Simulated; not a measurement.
C₁₀H₆CrF₁₂O₆⁻, that is trans-Cr(H2O)2(hfac)2 with one electron more. The state is a quartet with charge -1. Geometry PBE-D4/def2-SVP, that of the neutral quintet; atoms count from 1.

Cartesian coordinates in Å:
```
Cr -0.0259 0.1050 -0.1133
O 0.8378 -1.9980 -0.9876
H 0.3184 -2.3169 -1.7505
H 0.4876 -2.5173 -0.2345
O -0.6465 1.5818 1.7102
H -0.3269 2.4921 1.5583
H 0.0108 1.2057 2.3314
O -1.0408 -1.2325 0.9760
C -2.3087 -1.3913 0.9639
C -2.7977 -2.4365 1.9800
F -2.4499 -2.0757 3.2303
F -2.2199 -3.6311 1.7149
F -4.1362 -2.6064 1.9483
C -3.2376 -0.7538 0.1284
C -2.8420 0.1747 -0.8593
C -3.9576 0.7648 -1.7477
F -3.4655 1.5883 -2.6787
F -4.8420 1.4529 -0.9882
F -4.6405 -0.2267 -2.3690
O -1.6642 0.5836 -1.1062
H -4.3003 -1.0047 0.2280
O 1.0772 1.1254 -1.3847
C 2.3394 1.2915 -1.3286
C 2.9071 2.0828 -2.5212
F 2.3748 3.3225 -2.5479
F 2.5964 1.4682 -3.6791
F 4.2513 2.2073 -2.4617
C 3.2167 0.8502 -0.3177
C 2.7508 0.1875 0.8305
C 3.7506 -0.2151 1.9281
F 3.6812 -1.5397 2.1636
F 3.4454 0.4289 3.0790
F 5.0255 0.0899 1.6072
O 1.5430 -0.1111 1.1155
H 4.2881 1.0535 -0.4177
```

Single mean-field runs in def2-TZVP are fitted with def2-universal-jkfit. The charge -1 quartet is spin-contaminated (final ⟨S²⟩ up to 4.53, 3.75 for a pure state). At PBE0-D4/def2-TZVP a sextet of charge -1 lies 0.06 eV below the quartet, each at its own geometry.

Estimate the Mulliken populations of the heavy atoms from the PBE0/def2-TZVP orbitals of the program.


```json
{"atom": "Cr1", "charge (e)": "0.64", "spin (α − β)": "3.96", "d electrons": "4.65"}
{"atom": "O2", "charge (e)": "-0.59", "spin (α − β)": "-0.01", "d electrons": "–"}
{"atom": "O5", "charge (e)": "-0.59", "spin (α − β)": "-0.01", "d electrons": "–"}
{"atom": "O8", "charge (e)": "-0.50", "spin (α − β)": "-0.09", "d electrons": "–"}
{"atom": "C9", "charge (e)": "0.29", "spin (α − β)": "-0.17", "d electrons": "–"}
{"atom": "C10", "charge (e)": "0.44", "spin (α − β)": "-0.01", "d electrons": "–"}
{"atom": "F11", "charge (e)": "-0.17", "spin (α − β)": "0.00", "d electrons": "–"}
{"atom": "F12", "charge (e)": "-0.18", "spin (α − β)": "0.00", "d electrons": "–"}
{"atom": "F13", "charge (e)": "-0.18", "spin (α − β)": "0.00", "d electrons": "–"}
{"atom": "C14", "charge (e)": "-0.49", "spin (α − β)": "0.11", "d electrons": "–"}
{"atom": "C15", "charge (e)": "0.33", "spin (α − β)": "-0.18", "d electrons": "–"}
{"atom": "C16", "charge (e)": "0.44", "spin (α − β)": "0.00", "d electrons": "–"}
{"atom": "F17", "charge (e)": "-0.16", "spin (α − β)": "0.00", "d electrons": "–"}
{"atom": "F18", "charge (e)": "-0.18", "spin (α − β)": "0.00", "d electrons": "–"}
{"atom": "F19", "charge (e)": "-0.18", "spin (α − β)": "0.00", "d electrons": "–"}
{"atom": "O20", "charge (e)": "-0.46", "spin (α − β)": "-0.10", "d electrons": "–"}
{"atom": "O22", "charge (e)": "-0.48", "spin (α − β)": "-0.10", "d electrons": "–"}
{"atom": "C23", "charge (e)": "0.30", "spin (α − β)": "-0.21", "d electrons": "–"}
{"atom": "C24", "charge (e)": "0.44", "spin (α − β)": "-0.01", "d electrons": "–"}
{"atom": "F25", "charge (e)": "-0.17", "spin (α − β)": "0.00", "d electrons": "–"}
{"atom": "F26", "charge (e)": "-0.17", "spin (α − β)": "0.00", "d electrons": "–"}
{"atom": "F27", "charge (e)": "-0.18", "spin (α − β)": "0.00", "d electrons": "–"}
{"atom": "C28", "charge (e)": "-0.47", "spin (α − β)": "0.13", "d electrons": "–"}
{"atom": "C29", "charge (e)": "0.29", "spin (α − β)": "-0.21", "d electrons": "–"}
{"atom": "C30", "charge (e)": "0.44", "spin (α − β)": "-0.01", "d electrons": "–"}
{"atom": "F31", "charge (e)": "-0.17", "spin (α − β)": "0.00", "d electrons": "–"}
{"atom": "F32", "charge (e)": "-0.18", "spin (α − β)": "0.00", "d electrons": "–"}
{"atom": "F33", "charge (e)": "-0.18", "spin (α − β)": "0.00", "d electrons": "–"}
{"atom": "O34", "charge (e)": "-0.51", "spin (α − β)": "-0.10", "d electrons": "–"}
```
Mulliken values depend strongly on the basis.

Where does the spin sit?

Summed by element: Cr 3.96, O -0.40, H 0.01, C -0.56, F -0.02, of 3 unpaired in all. Largest on single atoms: Cr1 3.96, C23 -0.21, C29 -0.21.

And the Mayer bond orders between heavy atoms (over 0.3)?

Cr1–O8 0.48 (2.00 Å); Cr1–O20 0.53 (1.97 Å); Cr1–O22 0.54 (1.97 Å); Cr1–O34 0.48 (2.00 Å); O8–C9 1.28 (1.28 Å); C9–C10 1.05 (1.54 Å); C9–C14 1.36 (1.40 Å); C10–F11 1.15 (1.35 Å); C10–F12 1.13 (1.35 Å); C10–F13 1.12 (1.35 Å); C14–C15 1.29 (1.41 Å); C15–C16 1.02 (1.54 Å); C15–O20 1.33 (1.27 Å); C16–F17 1.17 (1.34 Å); C16–F18 1.13 (1.35 Å); C16–F19 1.12 (1.35 Å); O22–C23 1.30 (1.27 Å); C23–C24 1.06 (1.54 Å); C23–C28 1.30 (1.41 Å); C24–F25 1.14 (1.35 Å); C24–F26 1.15 (1.35 Å); C24–F27 1.11 (1.35 Å); C28–C29 1.32 (1.41 Å); C29–C30 1.06 (1.54 Å); C29–O34 1.28 (1.28 Å); C30–F31 1.15 (1.35 Å); C30–F32 1.13 (1.35 Å); C30–F33 1.12 (1.35 Å).
